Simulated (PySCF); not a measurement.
## What settings do to a single point of Tl(OH)3

The sound run of Tl(OH)3 (singlet) uses PySCF 2.14.0, RKS r2SCAN, Tl def2-SVP with ECP60, O def2-SVP, H def2-SVP; non-relativistic Hamiltonian with scalar-relativistic core potentials where named; density fitting; no spin-orbit coupling, grid (50, 194), threshold 1e-8 Eh and 55 cycles, at the relaxed geometry:

```xyz
7

Tl    0.6562   -0.0205    0.1857
O    -0.4323   -0.0053    1.9629
H    -1.3663    0.0519    1.7036
O    -0.1660    0.0120   -1.7609
H    -1.1325   -0.0116   -1.6771
O     2.7318   -0.0525    0.1030
H     2.9390   -0.0621   -0.8460
```

There Tl1 has a Mulliken charge of 0.73 e and the dipole about the centre of mass is 2.69 D. Each run below changes one thing and starts from free metal ions and neutral atoms unless it says otherwise; with 55 cycles, smearing, a level shift and second-order steps follow where DIIS fails, and their cycles count. Energy shifts count from the sound run.

| change | outcome | cycles | energy shift (eV) | largest force component (eV/Å) | charge on Tl1 (e) | dipole about the centre of mass (D) |
| --- | --- | --- | --- | --- | --- | --- |
| start from a density of up to 30 smeared cycles (not counted) | converged | 8 | 0.0000 | 0.02 | 0.73 | 2.70 |
| all coordinates × 1.05 | converged | 11 | 0.38 | 2.03 | 0.71 | 2.69 |
| grid (30, 86) | converged | 10 | 0.24 | 0.31 | 0.73 | 2.69 |
| spin (2S) set to 1, limit 67 cycles | refused | – | – | – | – | – |
| charge changed by +1, spin kept, limit 77 cycles | refused | – | – | – | – | – |

(1) How does the run with this change end: threshold 1e-05?

Forces carry noise of the integration grid, about 0.01 to 0.03 eV/Å.

No frequency check is given that shows the relaxed geometry to be a minimum.

Answers

(1) outcome converged, cycles 7, energy shift (eV) 0.0005, largest force component (eV/Å) 0.04, charge on Tl1 (e) 0.73, dipole about the centre of mass (D) 2.75.

Timing: 5 of the runs behind this (PySCF; inputs of 7 atoms) took 4.3 s to 2.5 min of wall time each (median 7 s), on 2 threads of AMD EPYC 7R43 (Zen 3). The hosts were shared with other jobs.
